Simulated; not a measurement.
`C=N[SiH](N)O` + HBr → `C=N[SiH](O)Br` + NH₃  (ligand exchange at the Si–N bond)

Program: an electronic-structure code. Geometries: PBE0-D4/def2-TZVP. ΔE: electronic, gas phase. CCSD(T)/CBS is the MP2 limit (def2-TZVPP, def2-QZVPP) plus CCSD(T) − MP2 in def2-TZVPP, frozen cores. This one scheme is used for every species. Functionals use def2-TZVPP. For Br outer-core shells are correlated without core-valence functions, which leaves a few kJ/mol of doubt a bond. Scalar relativity is left out up to krypton. One conformer a species, not always the lowest.

`C=N[SiH](N)O`:

Z-matrix (Å, degrees):
```
Si
N 1 1.735
O 1 1.647 2 107.0
N 1 1.709 2 114.0 3 121.1
H 1 1.482 2 107.0 3 -121.5
C 2 1.258 1 125.1 3 -0.0
H 3 0.958 1 116.3 2 167.6
H 4 1.008 1 120.2 2 -55.9
H 4 1.008 1 118.7 2 85.7
H 6 1.100 2 123.9 1 0.2
H 6 1.097 2 120.2 1 -179.8
```

HBr:

```xyz
2

Br   -0.199   -0.102   -0.674
H     0.199    0.102    0.674
```

`C=N[SiH](O)Br`:

Z-matrix (Å, degrees):
```
Si
N 1 1.729
Br 1 2.217 2 105.5
O 1 1.626 2 109.7 3 120.4
H 1 1.478 2 115.0 3 -119.6
C 2 1.258 1 124.8 3 109.7
H 4 0.959 1 117.7 2 -51.0
H 6 1.096 2 120.2 1 179.2
H 6 1.101 2 124.3 1 -0.9
```

NH₃:

```xyz
4

N     0.258   -0.104    0.044
H    -0.067   -0.293   -0.896
H    -0.422   -0.504    0.680
H     0.230    0.900    0.172
```

| level | ΔE (eV) |
| --- | --- |
| PBE-D4 | -0.45 |
| B2PLYP | -0.38 |
| r2SCAN | -0.42 |
| SCS-MP2/def2-TZVPP | -0.38 |

(1) What does CCSD(T)/CBS give? (Best estimate.)

Largest T1 diagnostic among the species: 0.012.

## Answers

(1) Computed: -0.41 eV. The listed levels differ from it by -0.04, 0.03, -0.01, 0.03 eV.

CCSD(T)/CBS has its own doubt, a few kJ/mol and more with outer-core shells, so smaller differences from it don't rank the levels.

Wall times of runs on species here (2 to 11 atoms): PBE0-D4/def2-TZVPP single point (4 runs), 0.46 to 3.4 s each on 2 to 4 threads; PBE0-D4/def2-TZVP vibrational analysis (2 runs), 3.5 to 7.5 s each on 2 threads; PBE0-D4/def2-TZVP relaxation (4 runs), 2.4 to 66 s each on 2 to 4 threads; CCSD(T)/def2-TZVPP single point (4 runs), 0.89 s to 3.3 min each on 2 to 4 threads. They ran on various AMD EPYC, Arm Neoverse and Intel Xeon processors. The hosts were shared, so the times are rough. The program was a development build.
